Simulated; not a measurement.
Results of a calculation; reference values are marked as such.
Ionisation ladder of curium, from Cm LXVII to Cm LXXXVIII. Each ion is in the ground configuration listed by NIST, and IE = E(next ion) - E(this ion). Code: a radial shooting solver on a logarithmic mesh with Libxc functionals. Model: Dirac Kohn-Sham, PBE, spin-unpolarised, spherical densities, point nucleus; open shells are shared between the two j in proportion to 2j + 1.

species      configuration  E (hartree)  IE, Delta-SCF (eV)  -e(HOMO) (eV)   HOMO  <r> HOMO (bohr)  IE, NIST (eV)    kind  error (eV)
Cm LXVII     [Ar] 3d10 4s2  -27449.5562              5143.2         5100.3  4s1/2            0.267           5110  theory       +33.2
Cm LXVIII    [Ar] 3d10 4s1  -27260.5488              5229.4         5186.1  4s1/2            0.266           5200  theory       +29.4
Cm LXIX          [Ar] 3d10  -27068.3734              8369.2         8183.6  3d5/2            0.129           8270  theory       +99.2
Cm LXX            [Ar] 3d9  -26760.8116              8552.4         8364.7  3d5/2            0.128           8440  theory      +112.4
Cm LXXI           [Ar] 3d8  -26446.5170              8737.1         8547.3  3d5/2            0.127           8620  theory      +117.1
Cm LXXII          [Ar] 3d7  -26125.4359              8923.2         8731.3  3d5/2            0.126           8820  theory      +103.2
Cm LXXIII         [Ar] 3d6  -25797.5149              9110.7         8916.7  3d5/2            0.126           9000  theory      +110.7
Cm LXXIV          [Ar] 3d5  -25462.7018              9299.7         9103.6  3d5/2            0.125           9180  theory      +119.7
Cm LXXV           [Ar] 3d4  -25120.9454              9490.0         9291.8  3d5/2            0.124           9630  theory      -140.0
Cm LXXVI          [Ar] 3d3  -24772.1955              9681.6         9481.3  3d5/2            0.124           9820  theory      -138.4
Cm LXXVII         [Ar] 3d2  -24416.4036              9874.5         9672.1  3d5/2            0.123          10020  theory      -145.5
Cm LXXVIII        [Ar] 3d1  -24053.5228             10068.6         9864.1  3d5/2            0.122          10220  theory      -151.4
Cm LXXIX              [Ar]  -23683.5084             11207.7        10690.7  3p3/2            0.138          10760  theory      +447.7
Cm LXXX       [Ne] 3s2 3p5  -23271.6336             11384.4        10863.5  3p3/2            0.137          10920  theory      +464.4
Cm LXXXI      [Ne] 3s2 3p4  -22853.2633             11561.6        11036.7  3p3/2            0.136          11100  theory      +461.6
Cm LXXXII     [Ne] 3s2 3p3  -22428.3834             11738.9        11210.2  3p3/2            0.136          11270  theory      +468.9
Cm LXXXIII    [Ne] 3s2 3p2  -21996.9863             11916.2        11383.8  3p3/2            0.135          12740  theory      -823.8
Cm LXXXIV     [Ne] 3s2 3p1  -21559.0740             12093.1        11557.0  3p3/2            0.135          12950  theory      -856.9
Cm LXXXV          [Ne] 3s2  -21114.6621             13424.4        13336.4  3s1/2            0.128          13350  theory       +74.4
Cm LXXXVI         [Ne] 3s1  -20621.3235             13600.8        13512.4  3s1/2            0.128          13550  theory       +50.8
Cm LXXXVII            [Ne]  -20121.5019               29458          27582  2p3/2           0.0523          27740  theory     +1717.9
Cm LXXXVIII   [He] 2s2 2p5  -19038.9458               29943          28048  2p3/2           0.0520          28180  theory     +1762.8

Reference values: NIST Atomic Spectra Database (exp. = measured, semi-emp. = semi-empirical, theory = theoretical value adopted there). The ionisation energy per charge of the ion left behind rises most, in proportion, at Cm LXXXVII ([Ne]), from 158.15 to 338.60 eV. Spin polarisation and multiplet splitting are left out, so open shells lie too high by an amount that depends on their filling. Sharing an open shell by 2j + 1 raises it above the true ground level by a part of the spin-orbit splitting, which enters the differences from NIST.

Beside tabulated values, note that spin-unpolarised runs miss the spin-polarisation part of the exchange energy of open shells.

Cost: 23 timed runs behind this took 0.03 to 0.07 s of wall time each (median 0.05 s), on one thread (processor not recorded).
